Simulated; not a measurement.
Reactions of `C[S][Ge][NH2]`.

Gas-phase electronic energies from the program, PBE0-D4/def2-TZVP geometries. CCSD(T)/CBS is the MP2 limit (def2-TZVPP, def2-QZVPP) plus CCSD(T) − MP2 in def2-TZVPP, frozen cores. This one scheme is used for every species. Functionals use def2-TZVPP. For Ge outer-core shells are correlated without core-valence functions, which leaves a few kJ/mol of doubt a bond. Scalar relativity is left out up to krypton. Each species was taken in one conformer, which may not be the lowest.

| reaction | B2PLYP (kcal/mol) | CCSD(T)/CBS(def2) (kcal/mol) |
| --- | --- | --- |
| `C[S][Ge][NH2]` + `C=C(N)O` → `C=C(O)NC` + `[NH2][Ge][SH]` | 1.8 | 2.1 |
| `C[S][Ge][NH2]` + `O[SiH](S)S` → `CS[SiH](O)S` + `[NH2][Ge][SH]` | -1.3 | -1.2 |
| `C[S][Ge][NH2]` + H₂S → `C[S][Ge][SH]` + NH₃ | -8.6 | -8.8 |
| `C[S][Ge][NH2]` + NH₃ → `[NH2][Ge][NH2]` + CH₃SH | 9.7 | 10.5 |

Largest T1 diagnostic: 0.014, for `C[S][Ge][SH]`.

Wall-clock times of runs on species here: PBE0-D4/def2-TZVP vibrational analysis (8 runs), 2.9 s to 3.7 min each. They ran on 2 to 4 threads of various AMD EPYC, Arm Neoverse and Intel Xeon processors (where recorded). Some shared hosts; development build.
